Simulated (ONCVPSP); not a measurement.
## Before and after: ONCV potential for Np (Z = 93)

- Element: Np
- Generator: ONCVPSP 4.0.1
- Type: optimised norm-conserving Vanderbilt (ONCV)
- Functional: PW91
- Relativity: scalar-relativistic
- Frozen core: [Xe] 4f14 5d10
- Valence charge: 15
- Reference configuration: 5f4 6s2 6p6 6d1 7s2
- Partial waves: 6s+7s: rc 2.70 bohr, ncon 4, nbas 7, qcut 4.2 1/bohr, 2 projectors; 6p: rc 2.90 bohr, ncon 4, nbas 7, qcut 4 1/bohr, 2 projectors, debl 3.4 Ha; 6d: rc 2.90 bohr, ncon 4, nbas 8, qcut 3 1/bohr, 2 projectors, debl 1.2 Ha; 5f: rc 1.85 bohr, ncon 3, nbas 8, qcut 8.5 1/bohr, 3 projectors, debl 1.5 Ha
- Local potential: polynomial inside 1.80 bohr (lpopt 5, dvloc0 2 Ha)
- Core correction: none

Change: s: qcut 3.6; p: qcut 3.5; d: qcut 2.6; f: qcut 7.3.

Cutoffs: the cutoffs (Ha) at which the residual kinetic energy of the hardest occupied pseudo-wave falls to 1 and 0.1 mHa per electron; they do not see the model core or the augmentation charge, which bear on the density cutoff. Errors are all-electron minus pseudo energies relative to the spin-unpolarised reference configuration.

Problem. How do hardness, ghosts and transferability respond?

Solution. The potential gets neither clearly harder nor softer (30 Ha and 33 Ha → 26 Ha and 80 Ha); the f channel sets the loose cutoff, while the largest relative change is in d, which becomes harder; the lowest positive-energy flag moves from none to s at 56.6 eV; of the 3 tests that both files solve, the error grows in 2 and shrinks in 0 by more than 15 % and 0.3 meV (median size 9.1 → 13.7 meV); neither file shows a bound ghost.

```tsv
quantity	base	changed
cutoff, loose	30 Ha	26 Ha
cutoff, tight	33 Ha	80 Ha
loose cutoff by channel	s 6.0 Ha, p 5.1 Ha, d 4.8 Ha, f 30 Ha	s 4.6 Ha, p 4.9 Ha, d 8.5 Ha, f 26 Ha
bound ghosts	none	none
GHOST(+) flags under 300 eV	none	s at 56.6 eV
tests with a reliable result	3 of 4	3 of 4
error for 5f4 6s2 6p6 6d1 7s1, meV [ΔE 6.87 eV]	-4.4	-4.5
error for 5f4 6s2 6p6 6d1 7s0, meV [ΔE 19.15 eV]	-12	-14
error for 5f5 6s2 6p6 6d0 7s2, meV [ΔE -0.97 eV]	+9.1	+28
s: phases at 2.74 bohr within 0.05 rad from the reference energy up to (Ha; the scan ends near 5)	2.0	1.7
p: phases at 2.95 bohr within 0.05 rad from the reference energy up to (Ha; the scan ends near 5)	0.4	0.3
d: phases at 2.95 bohr within 0.05 rad from the reference energy up to (Ha; the scan ends near 5)	4.6	to the end of the scan
f: phases at 1.88 bohr within 0.05 rad from the reference energy up to (Ha; the scan ends near 5)	to the end of the scan	to the end of the scan
```

The phases are scanned on a grid, which can step over a narrow ghost, so a range of agreement may be shorter than given.

Time and hardware: two timed runs behind this needed 8.5 s of wall time each, on one thread (processor not recorded).
